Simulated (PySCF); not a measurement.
These are PBE-D3(BJ)/def2-TZVP // B3LYP-D3(BJ)/def2-TZVP (PySCF 2.14.0) values and carry that method's errors. Gas-phase values, no solvent. 

Reference species (SMILES): `C1=CCC=C1` (neutral, multiplicity 1).

- LUMO: -1.44 eV
- dipole moment: 0.51 D
- HOMO–LUMO gap: 3.90 eV
- HOMO: -5.34 eV

Changed species: `C#CC1CC1`.

Task: Give the shifts of the LUMO, dipole moment, HOMO–LUMO gap and HOMO.

Result: the LUMO rises by 1.38 eV, to -0.06 eV; the dipole moment goes up by 0.51 D, to 1.02 D; the HOMO–LUMO gap increases by 2.07 eV, to 5.97 eV; the HOMO decreases by 0.69 eV, to -6.03 eV.
